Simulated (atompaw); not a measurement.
## Logarithmic derivatives: tungsten, PAW (atompaw)

```json
{"Element": "W", "Generator": "atompaw 4.2.0.5", "Type": "PAW", "Functional": "LDA (PW92)", "Relativity": "scalar-relativistic", "Frozen core": "[Xe] 4f14", "Valence charge": "6", "Reference configuration": "5d4 6s2 6p0", "Partial waves": "6s (bound): rc 3.00 bohr; 6s channel at 1 Ry: rc 2.70 bohr; 6p (bound, empty): rc 3.00 bohr; 6p channel at 0.2 Ry: rc 3.00 bohr; 5d (bound): rc 2.80 bohr; 5d channel at 2.1 Ry: rc 3.00 bohr", "Local potential": "bessel scheme, radius 2.55 bohr", "Core correction": "smooth core density matched at 1.60 bohr", "Augmentation charge": "sinc compensation charge, radius 2.50 bohr; PAW radius 3.00 bohr; waves and projectors: custom rrkj gramschmidtortho"}
```

The phase is arctan(r·u′/u) with u = r·R(r), unwrapped; energies in Ry, scanned from -2 to 5 Ry. A pole is an energy at which the radial function vanishes at the test radius. The pseudo phase is shifted by a multiple of π to meet the all-electron one at the reference energy, and phase errors are pseudo minus all-electron; the curves can meet again beyond the range given. Levels narrower than the energy grid can be missing from the lists of poles.

| channel | radius (bohr) | reference energy (Ry) | poles, all-electron | poles, pseudo | unbroken range about the reference energy with phases within 0.05 rad | phase error 1 Ry above the reference energy (rad) |
| --- | --- | --- | --- | --- | --- | --- |
| s | 3.01 | -0.43 | 1.00 | 1.00, 4.84 | below 3.3 | -0.000 |
| p | 3.01 | -0.11 | 2.30 | 1.95, 3.49 | below 2.0 | -0.002 |
| d | 3.01 | -0.34 | -0.01, 4.61 | -0.01 | the whole range | +0.007 |

Phases in the p channel:

| E (Ry) | all-electron | pseudo |
| --- | --- | --- |
| -2.00 | 1.319 | 1.314 |
| -1.52 | 1.271 | 1.269 |
| -1.04 | 1.194 | 1.193 |
| -0.56 | 1.040 | 1.040 |
| -0.08 | 0.601 | 0.601 |
| 0.40 | -0.589 | -0.589 |
| 0.88 | -1.214 | -1.216 |
| 1.36 | -1.415 | -1.423 |
| 1.84 | -1.512 | -1.543 |
| 2.32 | -1.573 | -1.826 |
| 2.80 | -1.622 | -4.597 |
| 3.28 | -1.669 | -4.691 |
| 3.76 | -1.723 | -4.734 |
| 4.24 | -1.799 | -4.766 |
| 4.72 | -1.941 | -4.796 |

The atompaw run behind this took 14 s on one thread (processor not recorded).
